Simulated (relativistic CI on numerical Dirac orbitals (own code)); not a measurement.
Slater and spin-orbit integrals, Mt XXXII

These numbers are calculated, not measured: Dirac-Coulomb-Breit CI, separate exchange-only KLI orbitals for each configuration, QED by a radiative potential, unscaled Slater integrals (own radial code, finite nucleus).

Slater integrals F^k, G^k are unscaled and averaged over j, outside the closed core [Kr] 4d10 4f14; ζ comes from projecting the Hamiltonian with its Breit term on Σ l·s of the shell.

- 5s²5p⁶5d⁹5f: ζ(5d) = 98818, F^2(5d,5f) = 173070, F^4(5d,5f) = 118450, G^1(5d,5f) = 213850, G^3(5d,5f) = 137810, G^5(5d,5f) = 100940, ζ(5f) = 17215 cm⁻¹; <r>(5d) = 0.5693, <r^2>(5d) = 0.3646, <r>(5f) = 0.6104, <r^2>(5f) = 0.4225 (bohr units).
- 5s²5p⁶5d⁹6s: ζ(5d) = 99350, G^2(5d,6s) = 48782 cm⁻¹; <r>(5d) = 0.5682, <r^2>(5d) = 0.3633, <r>(6s) = 0.8088, <r^2>(6s) = 0.7262 (bohr units).
- 5s²5p⁶5d⁹5g: ζ(5d) = 98896, F^2(5d,5g) = 169190, F^4(5d,5g) = 112930, G^2(5d,5g) = 145600, G^4(5d,5g) = 104990, G^6(5d,5g) = 80329, ζ(5g) = 1439.7 cm⁻¹; <r>(5d) = 0.5691, <r^2>(5d) = 0.3645, <r>(5g) = 0.6545, <r^2>(5g) = 0.4818 (bohr units).

Averages of the first 9 configurations, taken without configuration mixing, which lowers the lowest level and can move excited configurations by several eV; other configurations of the list can lie among them:

```csv
Configuration,Parity,States,Average energy above the lowest level (eV)
5s²5p⁶5d¹⁰,even,1,0.0
5s²5p⁶5d⁹5f,odd,140,207.3
5s²5p⁶5d⁹6s,even,20,224.9
5s²5p⁶5d⁹5g,even,180,407.9
5s²5p⁵5d¹⁰5f,even,84,457.8
5s²5p⁶5d⁹6p,odd,60,323.8
5s²5p⁵5d¹⁰5g,odd,108,658.8
5s5p⁶5d¹⁰5f,odd,28,695.5
5s²5p⁶5d⁹6d,even,100,429.1
```

The calculation behind this took 0.82 s of wall time on one thread of Intel Xeon Platinum 8488C (Sapphire Rapids). The host was shared with other jobs.
